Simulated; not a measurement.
Consider the cleavage of the Al–Si bond: `[CH3][AlH][SiH](O)F` + `[SiH3][TeH]` → `[CH3][AlH][Te][SiH3]` + `O[SiH2]F`.

Isolated molecules relaxed with PBE0-D4/def2-TZVP; ΔE leaves out vibrations. CBS: MP2 limit from def2 TZ/QZ plus the TZ coupled-cluster correction, frozen cores. Functionals use def2-TZVPP. def2 core potentials past Kr. For Te outer-core shells are correlated without core-valence functions, which leaves a few kJ/mol of doubt a bond. One conformer a species, not always the lowest.

(1) Is it downhill or uphill in electronic energy at CCSD(T)/CBS, and by how much? (Best estimate.)

(2) What do these levels give: PBE-D4, PBE0-D4, ωB97X-V, PBE, HF/def2-TZVPP, SCS-MP2/def2-TZVPP, CCSD/def2-TZVPP, CCSD(T)/def2-TZVPP, MP2/def2-QZVPP, HF/CBS(def2), MP2/CBS(def2), CCSD/CBS(def2)? (Estimate.)

Largest T1 diagnostic among the species: 0.012.

Results:

(1) Computed: Downhill: ΔE = -155.2 kJ/mol.

(2) The program gave: PBE-D4 -135.4, PBE0-D4 -144.5, ωB97X-V -144.0, PBE -132.0, HF/def2-TZVPP -156.6, SCS-MP2/def2-TZVPP -161.7, CCSD/def2-TZVPP -150.9, CCSD(T)/def2-TZVPP -152.1, MP2/def2-QZVPP -171.0, HF/CBS(def2) -155.8, MP2/CBS(def2) -172.5, CCSD/CBS(def2) -153.9 kJ/mol.

The D4 term adds −5.6 kJ/mol with B3LYP and −3.1 kJ/mol with PBE0; it sums over pairs of atoms, weighted by their polarisabilities, and B3LYP, whose exchange is more repulsive, gets the larger term. From PBE to PBE0 (25 % exact exchange), in def2-TZVPP and without D4, ΔE moves by −9.4 kJ/mol.

B3LYP here is the variant with VWN-RPA as its local correlation; programs differ in this.

Wall times of runs on species here (6 to 11 atoms): PBE-D4/def2-TZVPP single point (4 runs), 1.5 to 3.3 s each; wB97X-V/def2-TZVPP single point (4 runs), 4.3 to 12 s each; PBE0-D4/def2-TZVP relaxation (4 runs), 12 s to 2.3 min each; CCSD(T)/def2-TZVPP single point (4 runs), 16 s to 4.3 min each. They ran on 2 to 4 threads of Arm Neoverse V1 or Arm Neoverse V2 (where recorded). Some hosts were shared, so the times are rough. The program was a development build.
